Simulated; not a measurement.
In3+, 46 electrons, occupied as [Kr] 4d8 4f2 (not the ground configuration). Calculated with a radial shooting solver on a logarithmic mesh with Libxc functionals: Dirac Kohn-Sham, LDA (Slater exchange, Perdew-Wang correlation), spin-unpolarised, spherical densities, finite nucleus; open shells fill j = l - 1/2 first; Fermi nuclear charge, rms radius 4.6156 fm.

Radial electron density D(r) = 4 pi r^2 rho(r):

r (bohr)  D(r) (e/bohr)
0.002468          6.831
0.003319          10.93
0.004426          16.79
0.005951          25.14
0.008001          35.78
0.01076           47.62
0.01435           57.83
0.01929           63.46
0.02594           61.98
0.03459           56.59
0.04651           55.93
0.06253           66.60
0.0834            78.97
0.1121            75.22
0.1507            58.63
0.2027            57.02
0.2703            65.34
0.3634            50.20
0.4886            24.31
0.6517            19.59
0.8762            20.73
1.178             12.50
1.571             4.522
2.112             1.306
2.84             0.6527
3.818            0.4156
5.093            0.1600
6.847           0.02406
9.206          0.001020

D(r) has 4 maxima, at r = 0.0209, 0.0918, 0.272, 0.796 bohr, and minima at 0.0412, 0.178, 0.597 bohr, inside which lie 2.04, 11.21, 29.03 electrons.

The calculation behind this took 0.15 s of wall time on one thread (processor not recorded).
